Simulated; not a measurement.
Values are calculated unless marked as measured or tabulated.
All-electron atom: Ce2+ in [Xe] 6s2 (not the ground configuration). Code: a radial shooting solver on a logarithmic mesh with Libxc functionals. Model: Dirac Kohn-Sham, exchange-only PBE, spin-unpolarised, spherical densities, finite nucleus; Fermi nuclear charge, rms radius 4.8771 fm.

Unscreened Slater integrals over Kohn-Sham orbitals (eV). Large and small components are both included.

integral           value
F0(6s1/2,6s1/2)   7.0704
F0(6s1/2,5p3/2)   8.6073
G1(6s1/2,5p3/2)  0.77379
F0(6s1/2,5p1/2)   8.6584
G1(6s1/2,5p1/2)  0.69625
F0(6s1/2,5s1/2)   8.7696
G0(6s1/2,5s1/2)  0.44308
F0(5p3/2,5p3/2)   14.456
F2(5p3/2,5p3/2)   7.8279
F0(5p3/2,5p1/2)   14.752
G2(5p3/2,5p1/2)   7.9373
F0(5p3/2,5s1/2)   15.399
G1(5p3/2,5s1/2)   10.272
F0(5p1/2,5p1/2)   15.075
F0(5p1/2,5s1/2)   15.780
G1(5p1/2,5s1/2)   10.835
F0(5s1/2,5s1/2)   16.623

Time and hardware: the run behind this needed 0.13 s of wall time on one thread (processor not recorded).
